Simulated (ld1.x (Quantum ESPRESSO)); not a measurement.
Au (Z = 79): TM pseudisation with LDA (PZ), scalar-relativistic reference atom.

| Quantity | Value |
| --- | --- |
| Element | Au (Z = 79) |
| Generator | ld1.x (Quantum ESPRESSO) 7.5 |
| Type | norm-conserving Troullier–Martins (Kleinman–Bylander form) |
| Functional | LDA (PZ) |
| Relativity | scalar-relativistic |
| Frozen core | [Kr] 4d10 4f14 |
| Valence charge | 19 |
| Reference configuration | 5s2 5p6 5d10 6s1 6p0 |
| Partial waves | 5s (bound): rc 1.00 bohr; 5p (bound): rc 1.15 bohr; 5d (bound): rc 0.50 bohr |
| Local potential | all-electron potential smoothed inside 0.50 bohr (lloc = -1) |
| Core correction | Bessel-smoothed model core inside 0.35 bohr |

Occupied shells without a wave of their own: 6s. They enter only through the test configuration that unscreens the potential, and ld1.x also counts them in the model core charge.

Does this generation succeed?

No. ld1.x (Quantum ESPRESSO) 7.5 stopped with "run_pseudo: Errors in PS-KS equation": the pseudo-atom solver did not find the valence states with the expected number of nodes, which is the usual sign of a ghost state. The 5d radius of 0.50 bohr lies inside the outermost node of the all-electron wave at 0.56 bohr. Before that it printed "Warning: n=3, l=2 expected 0 nodes, found 1".

The calculation behind this lasted 0.84 s of wall time on one thread (processor not recorded).
